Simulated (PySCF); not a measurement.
Sc(OH) (HOSc), SMILES [OH][Sc]. Atoms are numbered in the order given.

```xyz
3

Sc     0.0000     0.0000     0.5698
O      0.0000     0.0000    -1.2223
H      0.0000     0.0000    -2.1877
```
Charge 0, spin multiplicity 1.

Geometry optimised at PBE-D3(BJ)/def2-TZVP. The spin state was assumed, not searched.

All values below come from ωB97X/def2-TZVPD in PySCF.

Atomic charges (e):

| atom | meta-Löwdin | IAO |
|---|---|---|
| Sc1 | 0.35 | 0.34 |
| O2 | -0.71 | -0.71 |
| H3 | 0.35 | 0.37 |
